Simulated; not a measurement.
Species: the protactinium ion Pa+. Configuration: [Rn] 5f(5/2: 1, 7/2: 0) 6d(3/2: 1, 5/2: 0) 7s2 (not the ground configuration).

Calculated with a radial shooting solver on a logarithmic mesh with Libxc functionals: Dirac Kohn-Sham, relativistic LDA (MacDonald-Vosko exchange, VWN5 correlation), spin-unpolarised, spherical densities, finite nucleus; Fermi nuclear charge, rms radius 5.6995 fm.

Energy parts (eV):
| part | energy |
|---|---|
| total | -740359.71 |
| kinetic | 896002.34 |
| electron-nucleus | -1901912.15 |
| Hartree | 276137.62 |
| exchange-correlation | -10587.52 |

Orbitals (lengths in bohr, moments of r in powers of bohr; <r^-3> diverges for s and p1/2):
orbital	occ.	eigenvalue (eV)	<1/r>	<r^-3>	<r>
1s1/2	2	-111764.2	119.4	-	0.01395
2s1/2	2	-20818.45	30.13	-	0.05778
2p1/2	2	-20095.78	30.09	-	0.04684
2p3/2	4	-16527.28	22.43	33590	0.05687
3s1/2	2	-5247.870	10.99	-	0.1503
3p1/2	2	-4914.012	10.91	-	0.1411
3p3/2	4	-4093.203	8.878	8296	0.1592
3d3/2	4	-3553.977	8.789	1479	0.1373
3d5/2	6	-3385.304	8.372	1147	0.1426
4s1/2	2	-1335.033	4.715	-	0.3270
4p1/2	2	-1184.046	4.609	-	0.3252
4p3/2	4	-970.8434	3.906	2175	0.3615
4d3/2	4	-727.0563	3.730	362.9	0.3584
4d5/2	6	-687.4715	3.583	274.0	0.3694
4f5/2	6	-365.8165	3.315	67.20	0.3597
4f7/2	8	-355.5632	3.259	62.99	0.3652
5s1/2	2	-303.3711	2.087	-	0.6841
5p1/2	2	-244.9318	1.977	-	0.7123
5p3/2	4	-194.8542	1.718	509.1	0.7912
5d3/2	4	-108.7013	1.497	69.63	0.8891
5d5/2	6	-101.2378	1.442	51.87	0.9172
5f5/2	1	-13.1318	0.9220	5.576	1.441
5f7/2	0	-12.3277	0.9000	5.103	1.477
6s1/2	2	-55.4233	0.8906	-	1.496
6p1/2	2	-38.2334	0.7926	-	1.664
6p3/2	4	-29.5598	0.6866	85.50	1.884
6d3/2	1	-10.2098	0.4689	6.492	2.726
6d5/2	0	-9.5298	0.4482	4.673	2.842
7s1/2	2	-10.4143	0.3466	-	3.644

The highest occupied level is 6d3/2 at -10.210 eV. The configuration is held as typed, so some empty levels lie below it. The density falls to 0.001 e/bohr^3 at r = 5.03 bohr. The electron density at the nucleus is 5.623e+06 e/bohr^3. Summed over all electrons, <r^2> = 87.44 bohr^2, which gives a Langevin (diamagnetic) susceptibility term of -69.3 x 10^-6 cm^3/mol.

The run behind this needed 0.27 s on one thread (processor not recorded).
